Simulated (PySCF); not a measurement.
**Pa⁷⁹⁺: ionisation energy**

Pa⁷⁹⁺ [Ne] 3s2 (1S) → Pa⁸⁰⁺ [Ne] 3s1 (2S), as a difference of total energies. All numbers are calculated (PySCF 2.14, the spin-free X2C one-electron Hamiltonian (Gaussian nucleus), in an uncontracted even-tempered set (16 s from 29 bohr⁻², ratio 2.5; 12 p from 37 bohr⁻², ratio 2.5; 4 d from 130 bohr⁻², ratio 2.7; 4 f from 200 bohr⁻², ratio 2.7)). Correlated levels: outer shells: 1s2 frozen; virtual orbitals above 40 to 60 times the deepest correlated orbital energy dropped. The calculations carry no spin-orbit coupling.

```json
{"method": "UHF", "ionisation energy (eV)": "11673.4"}
{"method": "LDA", "ionisation energy (eV)": "11679.1"}
{"method": "PBE", "ionisation energy (eV)": "11686.5"}
{"method": "PBE0", "ionisation energy (eV)": "11683.5"}
{"method": "r2SCAN", "ionisation energy (eV)": "11672.9"}
{"method": "PBEsol", "ionisation energy (eV)": "11681.2"}
{"method": "r2SCANh", "ionisation energy (eV)": "11673.1"}
{"method": "MP2 (outer shells)", "ionisation energy (eV)": "11676.5"}
{"method": "SCS-MP2 (outer shells)", "ionisation energy (eV)": "11676.8"}
```

Task: How much does correlation contribute at MP2 (outer shells)?

Result: 11676.5 − (11673.4) = 3.1 eV, measured against UHF.

Breit and QED terms and the two-electron picture change are absent.

For comparison: 11660 ± 140 eV (theoretical estimate listed by NIST; NIST Atomic Spectra Database, ionization energies).
